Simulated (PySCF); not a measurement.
Compound: C3H6FNSi.
SMILES with atom numbers: `[H]/[N:4]=[CH:3]\[C:2](=[CH2:1])[SiH2:5][F:6]` (hydrogens: H7, H8 on C1; H9 on C3; H10 on N4; H11, H12 on Si5)

Method: PySCF 2.14.0, PBE0-D3(BJ)/def2-SVP geometry optimisation, gas phase; density fitting, grid level 1; the optimiser is geomeTRIC in internal coordinates, started from a GFN2-xTB structure with every atom displaced at random (about 0.01 Å).

Step 0: E = -15273.9528 eV
```
atom  x, y, z in Å  |  force x, y, z in eV/Å
C1     -0.0545    1.7316   -0.9921   -0.427   1.490  -0.836
C2     -0.3200    0.6016   -0.3669    0.138  -1.326   0.525
C3     -1.7124    0.0967   -0.3353    2.205   0.725   0.114
N4     -2.1144   -0.8873    0.2995   -2.206  -1.600   0.688
Si5     1.0671   -0.3939    0.4519   -0.975   0.748   0.405
F6      0.7439   -0.4777    2.0380   -0.221  -0.095   0.447
H7      0.9210    2.1836   -1.0588    0.684   0.114   0.044
H8     -0.8505    2.3258   -1.4760    0.074  -0.210   0.078
H9     -2.4191    0.6649   -0.8983   -0.931   0.712  -0.823
H10    -1.4700   -1.4025    0.8742    0.842  -0.113   0.256
H11     2.3316    0.3086    0.3898    0.707   0.361  -0.404
H12     1.1005   -1.7691    0.0134    0.108  -0.806  -0.495
```

Step 1: E = -15274.1576 eV
```
atom  x, y, z in Å  |  force x, y, z in eV/Å
C1     -0.0426    1.7392   -0.9986    0.096  -0.290   0.003
C2     -0.3212    0.5924   -0.3474    0.094   0.277   0.147
C3     -1.7059    0.0978   -0.3024   -0.350   0.042  -0.039
N4     -2.1552   -0.9194    0.3139   -0.052   0.032  -0.043
Si5     1.0357   -0.3613    0.5212    0.037  -0.121  -0.370
F6      0.6955   -0.5143    2.1060    0.056   0.040  -0.047
H7      0.9700    2.1515   -1.0483   -0.015   0.024   0.037
H8     -0.8221    2.2859   -1.5379   -0.073   0.075  -0.015
H9     -2.4462    0.7127   -0.8637    0.188  -0.181   0.083
H10    -1.4227   -1.4216    0.8306    0.003   0.055  -0.031
H11     2.3209    0.3593    0.3138    0.003   0.027   0.152
H12     1.1168   -1.7400   -0.0479    0.012   0.020   0.123
```

Step 2: E = -15274.1700 eV
```
atom  x, y, z in Å  |  force x, y, z in eV/Å
C1     -0.0469    1.7301   -0.9972    0.033  -0.024   0.003
C2     -0.3191    0.5888   -0.3396   -0.024  -0.072   0.164
C3     -1.7117    0.0968   -0.3007   -0.220   0.063  -0.158
N4     -2.2009   -0.9066    0.3057    0.141   0.022   0.053
Si5     1.0579   -0.3653    0.4998    0.034  -0.035  -0.133
F6      0.7359   -0.5138    2.0873   -0.023   0.009   0.048
H7      0.9614    2.1527   -1.0425    0.001  -0.001  -0.007
H8     -0.8365    2.2864   -1.5177    0.008   0.002   0.005
H9     -2.4255    0.7022   -0.8916    0.041   0.012  -0.016
H10    -1.4891   -1.4095    0.8481    0.029  -0.014   0.020
H11     2.3387    0.3716    0.3268   -0.009   0.026   0.016
H12     1.1589   -1.7512   -0.0390   -0.010   0.012   0.004
```

Question: Estimate the geometry and energy of step 3. (The exact step hangs on the optimiser's Hessian estimate; all steps are aligned on step 2, rigid shifts and turns removed.)

Answer: E = -15274.1633 eV, largest force 0.607 eV/Å
```
atom  x, y, z in Å  |  force x, y, z in eV/Å
C1     -0.0468    1.7249   -0.9939    0.023   0.192  -0.011
C2     -0.3359    0.5892   -0.3381   -0.170   0.061  -0.161
C3     -1.7355    0.1046   -0.3177    0.517  -0.240   0.209
N4     -2.1620   -0.9012    0.3283   -0.273  -0.032   0.006
Si5     1.0423   -0.3793    0.4806    0.037   0.045   0.051
F6      0.7152   -0.5357    2.0665   -0.063  -0.034   0.112
H7      0.9652    2.1395   -1.0283    0.011   0.005  -0.031
H8     -0.8305    2.3010   -1.5055    0.066  -0.043   0.003
H9     -2.4531    0.6746   -0.9291   -0.073   0.044  -0.039
H10    -1.4117   -1.3406    0.8743   -0.052  -0.008   0.016
H11     2.3214    0.3695    0.3522   -0.016   0.017  -0.082
H12     1.1546   -1.7644   -0.0500   -0.008  -0.008  -0.074
```

The energy changes by +0.0067 eV. The first-order estimate −F·Δx gives -0.0191 eV and the mean of the old and new forces, exact on a quadratic surface, +0.0068 eV. The step makes an angle of 71° with the force vector and moves no atom by more than 0.107 Å. The energy falls at the start of this step and ends higher, so the step passed the lowest point of its straight line.

The cost below is that of the whole optimisation. On Intel Xeon 6975P-C, one thread, no GPU, on a shared host, this took 45 s wall and 0.52 GiB of memory at its peak.
